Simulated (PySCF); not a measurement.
CH3Se, charge -1, singlet, at a GFN2-xTB geometry (a state made from the parent by changing its charge) (in this run its highest filled SCF level lies above zero, so its values depend strongly on the basis, on diffuse functions most of all). Base run: B3LYP/cc-pVDZ run with PySCF.

Geometry (Å):
```xyz
5

C     -1.5123     0.0180    -0.0212
Se     0.4313    -0.0051     0.0061
H     -1.8596    -0.6103    -0.8383
H     -1.8494     1.0417    -0.1677
H     -1.8815    -0.3649     0.9275
```
Charge -1, spin multiplicity 1.
All else is at PySCF's defaults.
Base energy -2441.48296 Eh.

Variants of this job, named by their change:

| change | ΔE vs base (kcal/mol) | <S^2> | SCF cycles |
|---|---|---|---|
| base | 0.000 | 0.000 | 8 |
| charge = -1; multiplicity = 5 | 240.9 | 6.003 | 10 |
| charge = -1; multiplicity = 3 | 94.4 | 2.002 | 11 |
| charge = 0; multiplicity = 4; reference = restricted open-shell | 142.5 | 3.750 | 9 |
| reference = unrestricted | 0.000 | 0.000 | 9 |
| charge = 0; multiplicity = 2 | 28.79 | 0.752 | 10 |
| charge = 0; multiplicity = 4 | 141.9 | 3.752 | 10 |
| charge = -1; multiplicity = 5; reference = restricted open-shell | 241.8 | 6.000 | 13 |
| charge = 1; multiplicity = 1 | 265.6 | 0.000 | 24 |
| charge = -2; multiplicity = 2 | 196.8 | 0.751 | 11 |

Open shells are given as the SCF converged; they aren't shown to be the lowest states, and a large step between rows can be another state.

All states are at the same geometry, so the differences are vertical. Another spin state of an ion may lie lower. Anions depend strongly on diffuse functions, and one that lies above the neutral species isn't bound at this level. A row whose <S^2> is well above S(S+1) is a mixture of spin states.
